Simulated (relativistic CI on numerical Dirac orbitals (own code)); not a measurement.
# Line list: Electric-dipole lines, No XCII

Calculated at this level of theory: Dirac-Coulomb-Breit CI, KLI orbitals optimised for each configuration, a model potential for QED, unscaled Slater integrals (own radial code, finite nucleus).

Configurations in the expansion (outside the closed core [Ne]): 3s, 3p, 3d, 4s, 4p, 4d, 4f, 5s, 5p, 5d, 5f, 5g, 6s, 6p, 6d, 7s, 7p. Levels of other configurations are missing.

| λ vac (nm) | Lower | Upper | A (s⁻¹) | log gf | S velocity/length |
| --- | --- | --- | --- | --- | --- |
| 0.13754 | 3p 2P°_3/2 [3] | 5d 2D_5/2 [17] | 2.58e+14 | -0.36 | 0.99 |
| 0.14150 | 3d 2D_3/2 [4] | 5f 2F°_5/2 [18] | 3.55e+14 | -0.19 | 1.00 |
| 0.14706 | 3d 2D_5/2 [5] | 5f 2F°_7/2 [19] | 3.45e+14 | -0.05 | 1.00 |
| 0.15433 | 3p 2P°_1/2 [2] | 4d 2D_3/2 [9] | 3.15e+14 | -0.35 | 0.99 |
| 0.19512 | 3p 2P°_3/2 [3] | 4d 2D_5/2 [10] | 4.92e+14 | 0.23 | 0.99 |
| 0.20238 | 3d 2D_3/2 [4] | 4f 2F°_5/2 [11] | 9.97e+14 | 0.57 | 1.00 |
| 0.21270 | 3d 2D_5/2 [5] | 4f 2F°_7/2 [12] | 1.01e+15 | 0.74 | 1.00 |
| 0.23709 | 3p 2P°_3/2 [3] | 4s 2S_1/2 [6] | 2.93e+14 | -0.31 | 1.00 |
| 0.42400 | 4p 2P°_3/2 [8] | 5d 2D_5/2 [17] | 9.64e+13 | 0.19 | 1.00 |
| 0.43592 | 4d 2D_3/2 [9] | 5f 2F°_5/2 [18] | 1.75e+14 | 0.47 | 1.00 |
| 0.45555 | 4d 2D_5/2 [10] | 5f 2F°_7/2 [19] | 1.85e+14 | 0.66 | 1.00 |
| 0.46347 | 4f 2F°_5/2 [11] | 5g 2G_7/2 [20] | 3.02e+14 | 0.89 | 1.00 |
| 0.47211 | 4f 2F°_7/2 [12] | 5g 2G_9/2 [21] | 3.05e+14 | 1.01 | 1.00 |
| 0.52513 | 4p 2P°_3/2 [8] | 5s 2S_1/2 [13] | 9.40e+13 | -0.11 | 1.00 |
| 0.58600 | 3p 2P°_1/2 [2] | 3d 2D_3/2 [4] | 3.49e+13 | -0.14 | 1.02 |
| 0.58748 | 3s 2S_1/2 [1] | 3p 2P°_3/2 [3] | 4.75e+13 | -0.01 | 1.00 |
| 0.78517 | 5p 2P°_3/2 [15] | 6d 2D_5/2 [26] | 2.76e+13 | 0.18 | 1.00 |
| 0.98516 | 5p 2P°_3/2 [15] | 6s 2S_1/2 [22] | 3.66e+13 | 0.03 | 1.00 |
| 1.4396 | 4s 2S_1/2 [6] | 4p 2P°_3/2 [8] | 1.12e+13 | 0.14 | 1.01 |
| 1.4486 | 4p 2P°_1/2 [7] | 4d 2D_3/2 [9] | 9.88e+12 | 0.09 | 1.01 |
| 1.6579 | 6p 2P°_3/2 [24] | 7s 2S_1/2 [27] | 1.65e+13 | 0.13 | 1.00 |
| 1.9222 | 3p 2P°_3/2 [3] | 3d 2D_5/2 [5] | 1.28e+12 | -0.37 | 1.07 |
| 2.8820 | 5s 2S_1/2 [13] | 5p 2P°_3/2 [15] | 3.59e+12 | 0.25 | 1.01 |
| 2.9047 | 5p 2P°_1/2 [14] | 5d 2D_3/2 [16] | 3.37e+12 | 0.23 | 1.00 |
| 4.7027 | 4p 2P°_3/2 [8] | 4d 2D_5/2 [10] | 3.75e+11 | -0.13 | 1.00 |
| 5.0728 | 6s 2S_1/2 [22] | 6p 2P°_3/2 [24] | 1.41e+12 | 0.34 | 1.01 |
| 5.1129 | 6p 2P°_1/2 [23] | 6d 2D_3/2 [25] | 1.36e+12 | 0.33 | 1.00 |
| 8.1701 | 7s 2S_1/2 [27] | 7p 2P°_3/2 [29] | 6.37e+11 | 0.41 | 1.02 |
| 9.3283 | 5p 2P°_3/2 [15] | 5d 2D_5/2 [17] | 1.32e+11 | 0.02 | 1.00 |
| 16.283 | 6p 2P°_3/2 [24] | 6d 2D_5/2 [26] | 5.49e+10 | 0.12 | 1.00 |

Terms are leading LS components. Brackets give the number of a level in order of energy, since labels repeat. The list gives strong lines, with weight on those to low levels. Levels whose partners in the same complex of configurations lie outside the list can be far off, and so can their lines. Rates are taken at the computed energies, electric ones in the length gauge. A velocity-to-length ratio far from 1 marks an uncertain rate.

At this charge energies of transitions that change n are usually good to better than 1 %, and those within a shell (Δn = 0) to a few per cent.

Question: From the table, what is the radiative lifetime of 5d 2D_5/2?

Answer: The listed rates from this level add up to about 3.54e+14 s⁻¹, 98 % of its decay; with all channels τ = 2.75e-15 s.

Cost: the calculation behind this took 1.4 s of wall time on one thread (processor not recorded).
